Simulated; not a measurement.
Results of a calculation; reference values are marked as such.
Problem. Ac, configuration [Rn] 6d1 7s2. Level of theory: Dirac Kohn-Sham, BLYP, spin-unpolarised, spherical densities, finite nucleus; open shells fill j = l - 1/2 first; Fermi nuclear charge, rms radius 5.6697 fm (a radial shooting solver on a logarithmic mesh with Libxc functionals). Some entries of the table are withheld. Estimate them.

| orbital | occ. | eigenvalue (hartree) | <r^2> (bohr^2) |
|---|---|---|---|
| 1s1/2 | 2 | -3923.561 | 0.0002874 |
| 2s1/2 | 2 | -723.6119 | 0.004257 |
| 2p1/2 | 2 | -697.5948 | 0.002950 |
| 2p3/2 | 4 | -578.1488 | 0.004120 |
| 3s1/2 | 2 | -180.3893 | 0.02752 |
| 3p1/2 | 2 | -168.4410 | 0.02479 |
| 3p3/2 | 4 | -141.1691 | 0.03097 |
| 3d3/2 | 4 | -121.7901 | 0.02334 |
| 3d5/2 | 6 | -116.1623 | 0.02500 |
| 4s1/2 | 2 | -44.78337 | 0.1288 |
| 4p1/2 | 2 | -39.43274 | 0.1290 |
| 4p3/2 | 4 | -32.44602 | 0.1576 |
| 4d3/2 | 4 | -23.79612 | 0.1587 |
| 4d5/2 | 6 | -22.50074 | 0.1680 |
| 4f5/2 | 6 | -11.16463 | 0.1666 |
| 4f7/2 | 8 | -10.83841 | 0.1714 |
| 5s1/2 | 2 | (1) | 0.5717 |
| 5p1/2 | 2 | -7.56612 | 0.6283 |
| 5p3/2 | 4 | -5.99698 | 0.7700 |
| 5d3/2 | 4 | -3.04671 | 1.016 |
| 5d5/2 | 6 | -2.81977 | 1.081 |
| 6s1/2 | 2 | -1.46831 | 2.874 |
| 6p1/2 | 2 | -0.90903 | 3.689 |
| 6p3/2 | 4 | -0.66253 | 4.755 |
| 7s1/2 | 2 | -0.13712 | 21.60 |
| 6d3/2 | 1 | (2) | 14.55 |
| 6d5/2 | 0 | (3) | 16.55 |
| 7p1/2 | 0 | -0.05111 | 39.55 |
| 7p3/2 | 0 | -0.03414 | 54.36 |

Solution. 
(1) 5s1/2 eigenvalue (hartree): -9.58428
(2) 6d3/2 eigenvalue (hartree): -0.08187
(3) 6d5/2 eigenvalue (hartree): -0.06832

Timing: the run behind this took 0.22 s of wall time on one thread (processor not recorded).
